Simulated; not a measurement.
Energy difference 5 R1 + R2 → 3 P1 + P2 + 2 P3, each structure at its B3LYP-D3(BJ)/def2-SVP stationary point, reached from a drawn start (curvature not checked).
P1: CH4 (SMILES C), charge 0, multiplicity 1.
R1, H2 (SMILES [H][H]) (charge 0, multiplicity 1):
```tsv
atom	x (Å)	y (Å)	z (Å)
H	0.0000	0.0000	0.3804
H	0.0000	0.0000	-0.3804
```
P2: H2O (SMILES O), charge 0, multiplicity 1.
P3: SiH4 (SMILES [SiH4]), charge 0, multiplicity 1.
R2: C3H12OSi2 (SMILES C[Si](C)(C)O[SiH3]), charge 0, multiplicity 1.

P less R. No zero-point or thermal terms. One arrangement of each flexible species, with no search for the lowest.

Cores are frozen in the correlated methods.

Run with an electronic-structure code (Gaussian orbitals). All values are computed, each at the level named.

Total energies in hartree:

| structure | PBE/def2-TZVPP | B3LYP/def2-TZVPP | CCSD(T)/cc-pV(D+d)Z |
|---|---|---|---|
| P1 | -40.464360 | -40.538830 | -40.387577 |
| R1 | -1.166089 | -1.179798 | -1.163674 |
| P2 | -76.380213 | -76.466550 | -76.241267 |
| P3 | -291.721820 | -291.917027 | -291.399762 |
| R2 | -775.406056 | -776.032632 | -774.393248 |

Task: Work out the reaction energy at each level in meV (1 hartree = 27211.38625 meV), and say how far PBE/def2-TZVPP lies from CCSD(T)/cc-pV(D+d)Z.

Result: 
- PBE/def2-TZVPP: 3 × (-40.464360) + 2 × (-291.721820) + (-76.380213) − (-775.406056) − 5 × (-1.166089) = 0.019568 hartree = 532.5 meV
- B3LYP/def2-TZVPP: 3 × (-40.538830) + 2 × (-291.917027) + (-76.466550) − (-776.032632) − 5 × (-1.179798) = 0.014528 hartree = 395.3 meV
- CCSD(T)/cc-pV(D+d)Z: 3 × (-40.387577) + 2 × (-291.399762) + (-76.241267) − (-774.393248) − 5 × (-1.163674) = 0.008096 hartree = 220.3 meV
PBE/def2-TZVPP less CCSD(T)/cc-pV(D+d)Z: 312.2 meV. CCSD(T)/cc-pV(D+d)Z is only the level counted from, and no exact or measured value. Its double-zeta basis is small, and correlated energies converge slowly with basis size, so this difference mixes the change of method with the change of basis and isn't PBE's error.

The program is a code for electronic structure.
